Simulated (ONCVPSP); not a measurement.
**Ce ONCV: all-electron and pseudo phase curves**

cerium, optimised norm-conserving Vanderbilt (ONCV), made with ONCVPSP 4.0.1 (PBEsol, scalar-relativistic). Core [Kr], reference 4d10 4f2 5s2 5p6 6s2. Waves: 5s+6s: rc 2.55 bohr, ncon 5, nbas 8, qcut 4.2 1/bohr, 2 projectors; 5p: rc 2.45 bohr, ncon 4, nbas 7, qcut 5.9 1/bohr, 2 projectors, debl 1.5 Ha; 4d: rc 1.05 bohr, ncon 3, nbas 8, qcut 15.9 1/bohr, 2 projectors, debl 2.8 Ha; 4f: rc 1.10 bohr, ncon 4, nbas 9, qcut 14.1 1/bohr, 2 projectors, debl 1.4 Ha. Local part: polynomial inside 0.70 bohr (lpopt 5, dvloc0 0 Ha). Core correction: Teter function, fcfact 1.5, rcfact 1.

In the d channel the program set the typed energies aside and used -3.825, 0.250 Ha.

The phase is arctan(r·R′/R) of the radial function R(r), unwrapped; energies in Ha, scanned from -5 to 5 Ha. A pole is an energy at which the radial function vanishes at the test radius. The pseudo phase is shifted by a multiple of π to meet the all-electron one at the reference energy, and phase errors are pseudo minus all-electron; the curves can meet again beyond the range given. Levels narrower than the energy grid can be missing from the lists of poles.

For each channel, where are the poles, and over which energies does the pseudopotential scatter like the atom?

| channel | radius (bohr) | reference energy (Ha) | poles, all-electron | poles, pseudo | unbroken range about the reference energy with phases within 0.05 rad | phase error 1 Ha above the reference energy (rad) |
| --- | --- | --- | --- | --- | --- | --- |
| s | 2.58 | -0.13 | -1.22, 2.68 | -1.22, 1.58, 2.85 | below 1.5 | -0.009 |
| p | 2.49 | -0.76 | -0.38, 3.90 | -0.38, 3.80 | below 4.9 | -0.000 |
| d | 1.07 | -3.82 | -1.94 | -1.94 | the whole range | +0.000 |
| f | 1.12 | -0.02 | 2.05 | 2.05 | the whole range | +0.000 |

Note: ghosts flagged at negative energy: s at -599.7 eV, p at -288.2 eV; GHOST(+) flagged for s at 43.0 eV. A true bound ghost makes a file unfit for plane-wave use.

Phases in the p channel:

```csv
E (Ha),all-electron,pseudo
-4.96,1.412,1.412
-4.72,1.407,1.407
-4.48,1.401,1.401
-4.24,1.394,1.394
-4.00,1.386,1.386
-3.76,1.377,1.377
-3.52,1.367,1.367
-3.28,1.355,1.355
-3.04,1.341,1.341
-2.80,1.324,1.324
-2.56,1.302,1.302
-2.32,1.273,1.273
-2.08,1.233,1.233
-1.84,1.171,1.171
-1.60,1.063,1.063
-1.36,0.818,0.818
-1.12,0.039,0.039
-0.88,-1.038,-1.038
-0.64,-1.407,-1.407
-0.40,-1.560,-1.560
-0.16,-1.655,-1.655
0.08,-1.733,-1.733
0.32,-1.815,-1.815
0.56,-1.923,-1.923
0.80,-2.097,-2.097
1.04,-2.447,-2.447
1.28,-3.172,-3.174
1.52,-3.889,-3.891
1.76,-4.228,-4.230
2.00,-4.391,-4.393
2.24,-4.485,-4.487
2.48,-4.546,-4.548
2.72,-4.590,-4.593
2.96,-4.623,-4.627
3.20,-4.651,-4.655
3.44,-4.674,-4.679
3.68,-4.694,-4.702
3.92,-4.714,-4.723
4.16,-4.732,-4.745
4.40,-4.751,-4.769
4.64,-4.770,-4.798
4.88,-4.792,-4.835
```

Time and hardware: the ONCVPSP run behind this took 5.5 s on one thread (processor not recorded).
